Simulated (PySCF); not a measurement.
Isomers of C4H12N2OSi, mass 132.072 u with the commonest isotopes. Method: PBE0/pcSseg-1 in PySCF (dipole) on a GFN2-xTB geometry, gas phase. One conformer each, none proved a minimum here; rigid rotors.

Question: Order these by rotational constant C, smallest first.
A. `[CH3:1][CH2:2][NH:3][C:4](=[O:5])[SiH2:6][NH:7][CH3:8]` with C1–C2–N3–C4 112°, C2–N3–C4–O5 4°, N3–C4–Si6–N7 35°, C4–Si6–N7–C8 56°
B. `[CH3:1][C@H:2]([NH2:3])[CH2:4]/[CH:5]=[N:6]/[SiH2:7][OH:8]` with C1–C2–N3–H -62° and 178°, C1–C2–C4–C5 -63°, C2–C4–C5–N6 126°, C5–N6–Si7–O8 136°, N6–Si7–O8–H 39°
C. `[CH3:1]/[CH:2]=[N:3]/[Si@@H:4]([NH2:5])[O:6][CH2:7][CH3:8]` with C2–N3–Si4–N5 -125°, N3–Si4–N5–H -63° and 68°, N3–Si4–O6–C7 -173°, Si4–O6–C7–C8 157°
D. `[NH2:1][Si@@H:2]1[CH2:3][NH:4][CH2:5][CH2:6][CH2:7][O:8]1` with H–N1–Si2–C3 159° and -67°, N1–Si2–C3–N4 -67°, Si2–C3–N4–C5 -73°, C3–N4–C5–C6 75°, N4–C5–C6–C7 -74°
E. `[CH3:1][C@H:2]([NH2:3])[CH2:4]/[CH:5]=[N:6]\[SiH2:7][OH:8]` with C1–C2–N3–H -54° and 65°, C1–C2–C4–C5 67°, C2–C4–C5–N6 98°, C5–N6–Si7–O8 -32°, N6–Si7–O8–H -14°

Answer: B (567.1 MHz), C (721.9 MHz), A (833.5 MHz), E (909.5 MHz), D (1165 MHz).

Question: Order these by rotational constant A, largest first.
A. `[CH3:1][C@H:2]([NH2:3])[CH2:4]/[CH:5]=[N:6]\[SiH2:7][OH:8]` with C1–C2–N3–H -54° and 65°, C1–C2–C4–C5 67°, C2–C4–C5–N6 98°, C5–N6–Si7–O8 -32°, N6–Si7–O8–H -14°
B. `[CH2:1]=[CH:2][Si@:3]([NH2:4])([NH:5][CH3:6])[O:7][CH3:8]` with C1–C2–Si3–N4 -73°, C2–Si3–N4–H 82° and -54°, C2–Si3–N5–C6 67°, C2–Si3–O7–C8 52°
C. `[CH3:1][C@H:2]([NH2:3])[CH2:4]/[CH:5]=[N:6]/[SiH2:7][OH:8]` with C1–C2–N3–H -62° and 178°, C1–C2–C4–C5 -63°, C2–C4–C5–N6 126°, C5–N6–Si7–O8 136°, N6–Si7–O8–H 39°
D. `[NH2:1][SiH:2]([NH2:3])[O:4][CH:5]1[CH2:6][CH2:7][CH2:8]1` with H–N1–Si2–N3 -168° and 56°, N1–Si2–N3–H -55° and 170°, N1–Si2–O4–C5 -51°, Si2–O4–C5–C6 88°, O4–C5–C6–C7 130°, C5–C6–C7–C8 -13°, C6–C7–C8–C5 13°, O4–C5–C8–C7 -131°
E. `[NH2:1][Si@@H:2]1[CH2:3][NH:4][CH2:5][CH2:6][CH2:7][O:8]1` with H–N1–Si2–C3 159° and -67°, N1–Si2–C3–N4 -67°, Si2–C3–N4–C5 -73°, C3–N4–C5–C6 75°, N4–C5–C6–C7 -74°
F. `[CH3:1]/[CH:2]=[N:3]/[Si@@H:4]([NH2:5])[O:6][CH2:7][CH3:8]` with C2–N3–Si4–N5 -125°, N3–Si4–N5–H -63° and 68°, N3–Si4–O6–C7 -173°, Si4–O6–C7–C8 157°
G. `[CH3:1][CH2:2][NH:3][C:4](=[O:5])[SiH2:6][NH:7][CH3:8]` with C1–C2–N3–C4 112°, C2–N3–C4–O5 4°, N3–C4–Si6–N7 35°, C4–Si6–N7–C8 56°

Answer: C (4505 MHz), D (3631 MHz), A (3061 MHz), F (2434 MHz), E (2362 MHz), G (2265 MHz), B (1813 MHz).

Question: Order these by radius of gyration √(Σ m r²/M), largest first.
A. `[CH3:1][C@H:2]([NH2:3])[CH2:4]/[CH:5]=[N:6]\[SiH2:7][OH:8]` with C1–C2–N3–H -54° and 65°, C1–C2–C4–C5 67°, C2–C4–C5–N6 98°, C5–N6–Si7–O8 -32°, N6–Si7–O8–H -14°
B. `[CH2:1]=[CH:2][Si@:3]([NH2:4])([NH:5][CH3:6])[O:7][CH3:8]` with C1–C2–Si3–N4 -73°, C2–Si3–N4–H 82° and -54°, C2–Si3–N5–C6 67°, C2–Si3–O7–C8 52°
C. `[CH3:1]/[CH:2]=[N:3]/[Si@@H:4]([NH2:5])[O:6][CH2:7][CH3:8]` with C2–N3–Si4–N5 -125°, N3–Si4–N5–H -63° and 68°, N3–Si4–O6–C7 -173°, Si4–O6–C7–C8 157°
D. `[CH3:1][CH2:2][NH:3][C:4](=[O:5])[SiH2:6][NH:7][CH3:8]` with C1–C2–N3–C4 112°, C2–N3–C4–O5 4°, N3–C4–Si6–N7 35°, C4–Si6–N7–C8 56°
E. `[NH2:1][Si@@H:2]1[CH2:3][NH:4][CH2:5][CH2:6][CH2:7][O:8]1` with H–N1–Si2–C3 159° and -67°, N1–Si2–C3–N4 -67°, Si2–C3–N4–C5 -73°, C3–N4–C5–C6 75°, N4–C5–C6–C7 -74°
F. `[CH3:1][C@H:2]([NH2:3])[CH2:4]/[CH:5]=[N:6]/[SiH2:7][OH:8]` with C1–C2–N3–H -62° and 178°, C1–C2–C4–C5 -63°, C2–C4–C5–N6 126°, C5–N6–Si7–O8 136°, N6–Si7–O8–H 39°

Answer: F (2.634 Å), C (2.351 Å), D (2.209 Å), A (2.120 Å), B (2.034 Å), E (1.915 Å).

```json
{"SMILES": "C[C@H](N)C/C=N/[SiH2]O", "point group": "C1", "Ia (u·Å²)": "112.17", "Ib (u·Å²)": "829.04", "Ic (u·Å²)": "891.22", "κ": "-0.98", "μa (D)": "1.68", "μb (D)": "1.35", "μc (D)": "0.71"}
{"SMILES": "CCNC(=O)[SiH2]NC", "point group": "C1", "Ia (u·Å²)": "223.17", "Ib (u·Å²)": "459.27", "Ic (u·Å²)": "606.35", "κ": "-0.63", "μa (D)": "0.87", "μb (D)": "3.84", "μc (D)": "1.58"}
{"SMILES": "N[Si@@H]1CNCCCO1", "point group": "C1", "Ia (u·Å²)": "214.00", "Ib (u·Å²)": "320.60", "Ic (u·Å²)": "433.73", "κ": "-0.31", "μa (D)": "0.39", "μb (D)": "0.31", "μc (D)": "0.31"}
{"SMILES": "N[SiH](N)OC1CCC1", "point group": "C1", "Ia (u·Å²)": "139.20", "Ib (u·Å²)": "529.50", "Ic (u·Å²)": "597.64", "κ": "-0.92", "μa (D)": "1.28", "μb (D)": "0.51", "μc (D)": "0.49"}
{"SMILES": "C/C=N/[Si@@H](N)OCC", "point group": "C1", "Ia (u·Å²)": "207.67", "Ib (u·Å²)": "552.07", "Ic (u·Å²)": "700.03", "κ": "-0.77", "μa (D)": "0.09", "μb (D)": "0.83", "μc (D)": "1.20"}
{"SMILES": "C=C[Si@](N)(NC)OC", "point group": "C1", "Ia (u·Å²)": "278.79", "Ib (u·Å²)": "374.61", "Ic (u·Å²)": "439.67", "κ": "-0.40", "μa (D)": "0.39", "μb (D)": "0.76", "μc (D)": "0.31"}
{"SMILES": "C[C@H](N)C/C=N\\[SiH2]O", "point group": "C1", "Ia (u·Å²)": "165.13", "Ib (u·Å²)": "465.94", "Ic (u·Å²)": "555.69", "κ": "-0.84", "μa (D)": "4.84", "μb (D)": "0.22", "μc (D)": "0.05"}
```

Run times: 7 timed runs behind this (PBE0/pcSseg-1 NMR shielding; inputs of 20 atoms) needed 19 to 97 s of wall time each (median 34 s), on one thread of various AMD EPYC, Arm Neoverse and Intel Xeon processors. The hosts were shared with other jobs.
